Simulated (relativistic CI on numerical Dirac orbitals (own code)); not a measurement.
**Magnetism of Bk2+, 5f9, in a crystal field**

Calculated by Dirac-Coulomb-Breit CI, KLI orbitals optimised for each configuration, model QED, one configuration in a parametric crystal field, unscaled Slater integrals (own radial code).

Field parameters in Wybourne normalisation; cubic f-shell fields have B⁴₄ = √(5/14) B⁴₀ and B⁶₄ = −√(7/2) B⁶₀. The field is a parameter set, without covalency.

S is read from ⟨S²⟩ = S(S + 1).

Powder χT (cm³ K mol⁻¹) by Van Vleck's formula, with temperature-independent terms:

| Field | 2 K | 5 K | 10 K | 20 K | 50 K | 100 K | 200 K | 300 K |
| --- | --- | --- | --- | --- | --- | --- | --- | --- |
| D4h, B20 = 1330, B40 = -1400, B44 = -1800, B60 = -40, B64 = 960 cm⁻¹ | 7.39 | 7.83 | 8.56 | 9.89 | 11.8 | 12.6 | 13.1 | 13.2 |
| Oh, B40 = 1290, B60 = 650 cm⁻¹ | 4.79 | 6.03 | 7.99 | 10.5 | 12.2 | 12.7 | 13.2 | 13.3 |

(1) For Oh, B40 = 1290, B60 = 650 cm⁻¹: what effective moment follows at 300 K?

Results:

(1) μ_eff = √(8χT) = 10.32 μB. The LS value g√(J(J + 1)) of the free ion's 6H°_15/2 level is 10.65 μB. The level holds only 79 % of that term, so intermediate coupling accounts for much of any difference.
